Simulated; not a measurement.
`N#Cc1cccnc1` + H₂O → `Oc1cccnc1` + `C#N` at 500 K and 1 bar (formal hydrolysis of a C–C bond).

Isolated molecules relaxed with PBE0-D4/def2-TZVP; ΔE leaves out vibrations. CCSD(T)/CBS adds triple-zeta CCSD(T) − MP2 to the extrapolated MP2 energy (def2 sets, frozen cores). This one scheme is used for every species. Each species was taken in one conformer, which may not be the lowest.

```json
{"species": "`N#Cc1cccnc1`", "CCSD(T)/CBS energy (Eh)": "-340.09417", "H − E (kJ/mol)": "274.7", "S (J/(mol·K))": "392.4"}
{"species": "H₂O", "CCSD(T)/CBS energy (Eh)": "-76.37941", "H − E (kJ/mol)": "73.2", "S (J/(mol·K))": "206.3"}
{"species": "`Oc1cccnc1`", "CCSD(T)/CBS energy (Eh)": "-323.12945", "H − E (kJ/mol)": "286.7", "S (J/(mol·K))": "372.3"}
{"species": "`C#N`", "CCSD(T)/CBS energy (Eh)": "-93.32098", "H − E (kJ/mol)": "60.1", "S (J/(mol·K))": "220.8"}
```

H − E and S are ideal-gas, rigid-rotor, harmonic terms from PBE0-D4/def2-TZVP, for one conformer and one mirror image of each species. 1 Eh = 2625.50 kJ/mol, R = 8.31446 J/(mol·K).

Question: By hand: ΔE, ΔH, ΔS and ΔG.

Answer: ΔE = (-323.12945) + (-93.32098) − (-340.09417) − (-76.37941) = 0.02315 Eh = 60.8 kJ/mol. Δ(H − E) = 286.7 + 60.1 − 274.7 − 73.2 = -1.1, so ΔH = 59.7 kJ/mol. ΔS = 372.3 + 220.8 − 392.4 − 206.3 = -5.6 J/(mol·K). ΔG = 59.7 − 500 × (-5.6)/1000 = 62.5 kJ/mol.

Question: By hand: the equilibrium constant, and the temperature at which ΔG would vanish if ΔH and ΔS stayed fixed.

Answer: log₁₀ K = −ΔG/(RT ln 10) = -6.5. ΔH and −TΔS have one sign here, so there is no such temperature. One of them is within its doubt of zero, so this could turn.

The number of gas molecules stays the same, so ΔS is small and ΔH decides. A doubt of 5 kJ/mol in ΔE shifts log₁₀ K by 0.5 here. Other conformers and mirror images would add mixing entropy, several J/(mol·K) or more a flexible species. These are equilibria of isolated gas molecules and say nothing of rates. Largest T1 diagnostic: 0.014 (customary marks: 0.02 for closed shells, 0.045 for open ones).

Wall times of runs on species here (3 to 12 atoms): PBE0-D4/def2-TZVP relaxation (4 runs), 0.8 to 34 s each on 2 to 4 threads, plus one NVIDIA H100 GPU for one of the runs; PBE0-D4/def2-TZVP vibrational analysis (4 runs), 0.8 s to 4.6 min each on 2 to 4 threads, plus one NVIDIA H100 GPU for one of the runs. They ran on AMD EPYC 7R13 or Intel Xeon (where recorded). Some hosts and some GPUs were shared with other jobs. The program was a development build.
